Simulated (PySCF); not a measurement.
Structure problem from calculated spectra and properties.

Formula: C4H13FN2Si2.

| Property | Result |
| --- | --- |
| Rotational structure | rotational constants A, B, C: 1.797, 0.727, 0.583 GHz [GFN2-xTB] |
| 13C NMR | chemical shifts (computed TMS as zero) by class: 37.9 (1 C), 30.3 (1 C), 13.5 (1 C), 11.7 (1 C) ppm [GIAO PBE0/pcSseg-1] |
| 1H NMR | chemical shifts (computed TMS as zero) by class: 5.28 (1 H), 4.86 (3 H), 2.57 (3 H), 1.02 (1 H), 0.87 (1 H), 0.77 (1 H), 0.66 (1 H), 0.62 (1 H), 0.50 (1 H) ppm [GIAO PBE0/pcSseg-1] |
| NMR, other nuclei | isotropic shieldings of nuclei other than C and H, by class: 212 (1 N), 248 (1 N), 348 (1 F), 356 (1 Si), 406 (1 Si) ppm [GIAO PBE0/pcSseg-1] |
| Dipole | 2.16 D [PBE0/pcSseg-1] |

The electronic properties come from PySCF, for the isolated species, density fitting. Levels stand in brackets. One conformer (not necessarily the lowest) at the GFN2-xTB geometry, without solvent, vibrations or thermal averaging. GFN2-xTB frequencies show an imaginary mode (22i cm⁻¹), so this geometry is no minimum at that level. NMR values are class means; diastereotopic atoms form classes of their own.

Q: What is the compound? Reason from the data.

A: Numbering: `[CH3:1][NH:2][C:3]1([Si@@H:4]([F:5])[NH:6][SiH3:7])[CH2:8][CH2:9]1`. Its formula, C4H13FN2Si2, gives 1 degree of unsaturation: 1 ring and 0 π bonds in the structure found. 4 carbons fall into 4 classes; from least to most shielded: N-methyl carbon [C1] (37.9 ppm), ring sp3 carbon bound to nitrogen [C3] (30.3 ppm), three-membered-ring carbon [C9] (13.5 ppm), three-membered-ring carbon [C8] (11.7 ppm). Hydrogen classes from least to most shielded: 1 H on a fluorine-bound silicon, Si4 (5.28 ppm), 3 H on an SiH3 silicon, Si7 (4.86 ppm), 3 H on an N-methyl carbon, C1 (2.57 ppm), 1 H on a nitrogen bridging silicon atoms, N6 (1.02 ppm), 1 H on a three-membered-ring carbon, C9 (0.87 ppm), 1 H on a secondary amine nitrogen, N2 (0.77 ppm), 1 H on a three-membered-ring carbon, C9 (0.66 ppm), 1 H on a three-membered-ring carbon, C8 (0.62 ppm), 1 H on a three-membered-ring carbon, C8 (0.50 ppm). The other shieldings belong to: 212 ppm, secondary amine nitrogen [N2]; 248 ppm, nitrogen bridging silicon atoms [N6]; 348 ppm, silicon-bound fluorine [F5]; 356 ppm, fluorine-bound silicon [Si4]; 406 ppm, SiH3 silicon [Si7]. The optimised geometry has point group C1 and is an asymmetric top. Structure: `CNC1([Si@@H](F)N[SiH3])CC1`. Computed isomers that give other values at the same levels: `C[C@@H]1N[SiH2]N(C)[SiH2][C@@H]1F` (13C chemical shifts (computed TMS as zero) by class: 93.0 (1 C), 51.3 (1 C), 31.4 (1 C), 23.3 (1 C) ppm); `C[C@@H]1N[SiH2]N(C)[SiH2][C@H]1F` (13C chemical shifts (computed TMS as zero) by class: 91.9 (1 C), 51.1 (1 C), 30.2 (1 C), 24.5 (1 C) ppm); `F[C@@H]1CN([SiH3])C[C@@H]1N[SiH3]` (13C chemical shifts (computed TMS as zero) by class: 97.0 (1 C), 65.8 (1 C), 62.7 (1 C), 61.9 (1 C) ppm). The assignments are read from this structure; whether some other isomer fits the data as well wasn't checked. The mirror image fits equally.

Shape of the structure used: `[CH3:1][NH:2][C:3]1([Si@@H:4]([F:5])[NH:6][SiH3:7])[CH2:8][CH2:9]1`: C1–N2–C3–Si4 -58°, N2–C3–Si4–F5 -160°, C3–Si4–N6–Si7 -170°.

Time and hardware: 4 timed runs behind this (PBE0/pcSseg-1 NMR shielding; inputs of 22 atoms) took 62 s to 1.7 min of wall time each, on one thread of Arm Neoverse N1 or Arm Neoverse V1. The hosts were shared, so the times are rough.
